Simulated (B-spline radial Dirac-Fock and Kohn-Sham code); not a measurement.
## X-ray scattering factor of Ds⁹⁷⁺

System: the Ds⁹⁷⁺ ion, configuration [Ne] 3s2 3p1 (predicted ground configuration).

Input of the calculation (task.json; shells as n, l, electrons):

```json
{"items": [{
  "Z": 110,
  "q": 97,
  "cfg": [[1, 0, 2], [2, 0, 2], [2, 1, 6], [3, 0, 2], [3, 1, 1]],
  "A": 282,
  "rrms": 6.0522,
  "do": ["scatter"],
  "s": [0.0, 0.05, 0.1, 0.15, 0.2, 0.25, 0.3, 0.35, 0.4, 0.45, 0.5, 0.6, 0.7, 0.8, 0.9, 1.0, 1.1, 1.2, 1.4, 1.6, 1.8, 2.0, 2.5, 3.0, 3.5, 4.0, 5.0, 6.0],
  "pz": [0, 0.1, 0.2, 0.3, 0.4, 0.5, 0.6, 0.8, 1.0, 1.2, 1.4, 1.6, 1.8, 2.0, 2.5, 3.0, 4.0, 5.0, 7.0, 10.0, 15.0, 20.0, 30.0, 40.0, 60.0, 100.0],
  "hv_scatter": [1000, 2000, 5000, 8047.8, 10000, 30000, 200000, 1000000]
}]}
```

Launch: `python xray_run.py task.json out`

Method: Dirac-Fock densities. Computed with a radial finite-basis atomic code. f₀ is the Fourier transform of the spherical electron density, S the Waller-Hartree incoherent function, and s = sin θ/λ. The electron scattering factor follows from the Mott-Bethe formula f_e = 0.023934 Å⁻¹·(Z − f₀)/s².

```
s (Å⁻¹)      f₀      S  f_e (Å)
      0  13.000  0.000        –
   0.05  12.999  0.001  928.649
    0.1  12.996  0.006  232.170
   0.15  12.991  0.013  103.192
    0.2  12.984  0.024   58.050
   0.25  12.974  0.037   37.155
    0.3  12.963  0.053   25.805
   0.35  12.950  0.073   18.962
    0.4  12.935  0.095   14.520
   0.45  12.917  0.119   11.474
    0.5  12.898  0.147    9.296
    0.6  12.854  0.210    6.459
    0.7  12.802  0.284    4.748
    0.8  12.742  0.368    3.637
    0.9  12.676  0.460    2.876
      1  12.602  0.562    2.331
    1.1  12.522  0.671    1.928
    1.2  12.435  0.788    1.622
    1.4  12.244  1.040    1.194
    1.6  12.032  1.313    0.916
    1.8  11.800  1.600    0.725
      2  11.553  1.895    0.589
    2.5  10.887  2.640    0.380
      3  10.188  3.349    0.265
    3.5   9.492  3.994    0.196
      4   8.829  4.567    0.151
      5   7.655  5.546    0.098
      6   6.698  6.379    0.069
```

f₀ starts at the number of electrons, 13. The sum of ⟨r²⟩ over the electrons is 0.05579 bohr². For an ion f_e diverges as s goes to zero, because of the net charge.
